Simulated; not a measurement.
Consider the formal exchange of groups at a B–C bond: `B[CH2][SnH2][F]` + `C=CSC=O` → `BSC=O` + `C=C[CH2][SnH2][F]`.

Program: an electronic-structure code. Geometries: PBE0-D4/def2-TZVP. ΔE: electronic, gas phase. CCSD(T)/CBS adds triple-zeta CCSD(T) − MP2 to the extrapolated MP2 energy (def2 sets, frozen cores). DFT in def2-TZVPP. Elements past krypton have def2 core potentials. For Sn outer-core shells are correlated without core-valence functions, which leaves a few kJ/mol of doubt a bond. One conformer a species, not always the lowest.

`B[CH2][SnH2][F]`:

Cartesian coordinates in Å:
```
B 1.262 -0.455 0.818
C 0.183 -1.013 -0.093
Sn -0.808 0.866 -0.570
F -2.431 0.756 0.460
H 1.035 -0.262 1.979
H 2.315 -0.102 0.367
H 0.469 -1.417 -1.064
H -0.646 -1.564 0.355
H -0.067 2.310 -0.057
H -1.312 0.881 -2.196
```

`C=CSC=O`:

Cartesian coordinates in Å:
```
C -1.898 -0.255 -0.210
C -0.625 0.104 -0.119
S 0.644 -0.995 0.355
C 2.042 0.075 0.278
O 2.037 1.233 -0.026
H -2.645 0.471 -0.509
H -2.240 -1.261 0.006
H -0.272 1.107 -0.331
H 2.957 -0.478 0.556
```

`BSC=O`:

Z-matrix (Å, degrees):
```
B
S 1 1.767
H 1 1.189 2 117.6
H 1 1.194 2 119.6 3 -180.0
C 2 1.805 1 100.5 3 -180.0
O 5 1.187 2 123.0 1 180.0
H 5 1.106 2 112.2 1 -0.0
```

`C=C[CH2][SnH2][F]`:

Z-matrix (Å, degrees):
```
C
C 1 1.483
Sn 1 2.149 2 110.2
H 1 1.093 2 112.1 3 -120.4
H 1 1.093 2 112.1 3 117.2
C 2 1.328 1 125.2 3 107.7
H 2 1.088 1 115.8 3 -70.6
F 3 1.932 1 103.0 2 59.9
H 3 1.708 1 115.2 2 172.9
H 3 1.705 1 113.7 2 -52.8
H 6 1.086 2 121.6 1 1.6
H 6 1.083 2 121.3 1 -178.6
```

Task: Is it downhill or uphill in electronic energy at CCSD(T)/CBS, and by how much? (Estimate.)

Result: Computed: Downhill: ΔE = -0.58 eV.

Task: What do these levels give: PBE-D4, PBE0-D4, B2PLYP, HF/def2-QZVPP, SCS-MP2/def2-QZVPP, CCSD/CBS(def2)? (An estimate is asked.)

Result: Computed: PBE-D4 -0.51, PBE0-D4 -0.55, B2PLYP -0.57, HF/def2-QZVPP -0.65, SCS-MP2/def2-QZVPP -0.58, CCSD/CBS(def2) -0.60 eV.

Largest T1 diagnostic among the species: 0.018.

In def2-TZVPP, CCSD(T) changes the Hartree–Fock value by +0.05 eV (the triples alone add +0.02 eV) and MP2 changes it by +0.08 eV. From PBE to PBE0 (25 % exact exchange), in def2-TZVPP and without D4, ΔE moves by −0.03 eV.

Wall times of runs on species here (7 to 12 atoms): PBE-D4/def2-TZVPP single point (4 runs), 1.2 to 3.8 s each; PBE0-D4/def2-TZVPP single point (4 runs), 1.4 to 4.4 s each; MP2/def2-QZVPP single point (4 runs), 9.5 to 39 s each; PBE0-D4/def2-TZVP relaxation (4 runs), 24 to 50 s each; CCSD(T)/def2-TZVPP single point (4 runs), 36 s to 7 min each; PBE0-D4/def2-TZVP vibrational analysis (3 runs), 78 s to 3.5 min each. They ran on 2 to 4 threads of various Arm Neoverse and Intel Xeon processors. The hosts were shared with other jobs. The program was a development build.
